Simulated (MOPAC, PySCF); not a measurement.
[Zr(formamidinato)(F)3], neutral singlet in the gas phase. 

Cartesian coordinates (Å):
```xyz
10

Zr    -0.1637     0.2012    -0.0154
C      1.7359     2.0928     0.2192
N      1.1244     1.4949     1.2481
N      1.3202     1.6752    -0.9689
H      2.5227     2.8698     0.3572
H      1.3813     1.7530     2.2021
H      1.7482     2.0889    -1.7993
F      0.5479    -1.3661    -0.8580
F     -1.7293     0.9129    -0.8609
F     -0.9060    -0.5408     1.5965
```
Charge 0, multiplicity 1.

All levels are single points at this geometry (BP86-D3(BJ)/def2-SVP); Pople sets use spherical d functions. Orbital energies aren't observables, and empty levels follow the basis.

SVWN5/6-31G* (LANL2DZ on Zr) in PySCF gives dipole (D) = 5.09.

Question: Estimate the dipole (D) from each of these levels: B3LYP-D3(BJ)/def2-TZVP in PySCF; PBE-D3(BJ)/def2-TZVP in PySCF; TPSSh-D3(BJ)/def2-TZVP in PySCF; HF/6-31G* (LANL2DZ on Zr) in PySCF; PM7 in MOPAC.

Answer: 
| level | dipole (D) |
|---|---|
| B3LYP-D3(BJ)/def2-TZVP in PySCF | 5.43 |
| PBE-D3(BJ)/def2-TZVP in PySCF | 5.08 |
| TPSSh-D3(BJ)/def2-TZVP in PySCF | 5.29 |
| HF/6-31G* (LANL2DZ on Zr) in PySCF | 6.31 |
| PM7 in MOPAC | 6.26 |
